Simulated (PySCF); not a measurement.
Magnetic susceptibility: SMILES C(#C)C1=CC(=O)CCC1, C$_{8}$H$_{8}$O

Geometry (Å), atoms numbered from 1 in this order:
```xyz
17

C     3.542   -0.044   -0.277
C     2.346    0.053   -0.211
C     0.939    0.135   -0.132
C     0.305    1.312   -0.278
C    -1.150    1.443   -0.257
O    -1.707    2.515   -0.368
C    -1.918    0.142   -0.131
C    -1.166   -0.871    0.724
C     0.203   -1.150    0.114
H     4.588   -0.113   -0.335
H     0.864    2.224   -0.435
H    -2.909    0.352    0.273
H    -2.049   -0.252   -1.144
H    -1.739   -1.798    0.799
H    -1.039   -0.470    1.732
H     0.086   -1.668   -0.845
H     0.796   -1.798    0.762
```

The calculation used GIAO CAM-B3LYP/pcSseg-1 magnetisability, rotational g tensor and spin-rotation constants, non-relativistic, gas phase (PySCF). Geometry: GFN2-xTB.

Problem. What are the magnetisability and the molar susceptibility?

Solution. Isotropic -1162 × 10⁻³⁰ J/T², or -70.0 × 10⁻⁶ cm³/mol; principal values -1341, -1141, -1005 × 10⁻³⁰ J/T², anisotropy 293 × 10⁻³⁰ J/T² (root of half the summed squared differences of the principal values). The susceptibility is in cgs units.

Problem. Split it along the inertial axes a, b, c into diamagnetic and paramagnetic parts about the centre of mass, with the quadrupole moment.

Solution. 
```
axis  χ (10⁻⁶ cm³/mol)  diamagnetic (10⁻⁶ cm³/mol)  paramagnetic (10⁻⁶ cm³/mol)  summed x² of all electrons (Å²)  quadrupole Θ (D Å)
   a             -65.3                      -500.0                        434.7                            236.1               +0.81
   b             -64.8                     -1079.8                       1015.0                             99.4               -1.14
   c             -79.9                     -1423.5                       1343.6                             18.4               +0.32
```
Anisotropies 2χaa − χbb − χcc = +14.1 and 2χbb − χaa − χcc = +15.7 × 10⁻⁶ cm³/mol. Θ is traceless in Buckingham's convention.

Problem. And the rotational g tensor?

Solution. 
```csv
axis,rotational constant (GHz),g,nuclear part,electronic part
a,3.1381,-0.0453,0.5956,-0.6409
b,1.1934,-0.0169,0.5522,-0.5690
c,0.8914,-0.0066,0.5560,-0.5626
```
Asymmetric top; isotopes 12C, 1H, 16O; no vibrational averaging.

Time and hardware: the PySCF run behind this (17 atoms in its input) needed 61 s of wall time on one thread of Arm Neoverse V1, with a peak memory of 1 GiB. The host was shared with other jobs.
